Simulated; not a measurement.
The numbers below are computed, except where a source is named.
All-electron atom: Np in [Rn] 5f4 6d1 7s1.5 7p0.5 (fractional occupations, a model configuration). Level of theory: Dirac Kohn-Sham, PBE, spin-unpolarised, spherical densities, point nucleus; open shells are shared between the two j in proportion to 2j + 1 (a radial shooting solver on a logarithmic mesh with Libxc functionals).

Spin-orbit splittings of the eigenvalues, e(l+1/2) - e(l-1/2), with zeta = 2 splitting/(2l+1) and mean radii in bohr:

shell  occ.  splitting (eV)  zeta (eV)  <r> j=l-1/2  <r> j=l+1/2
2p        6            4042       2695      0.04493      0.05531
3p        6               ?          ?       0.1359       0.1546
3d       10           188.2      75.29       0.1332       0.1387
4p        6           244.9      163.2       0.3126       0.3493
4d       10           44.85      17.94       0.3456       0.3566
4f       14           11.80      3.371       0.3448       0.3502
5p        6           58.71      39.14       0.6790       0.7581
5d       10           8.732      3.493       0.8465       0.8744
5f        4          0.9655     0.2759        1.388        1.437
6p        6           9.593      6.395        1.609        1.852
6d        1          0.5402     0.2161        3.049        3.270
7p      0.5          0.6244     0.4163        5.245        6.207

Estimate the 3p splitting.

Answer. 934.1 eV (zeta = 622.7 eV).

Time and hardware: the calculation behind this took 0.34 s of wall time on one thread (processor not recorded).
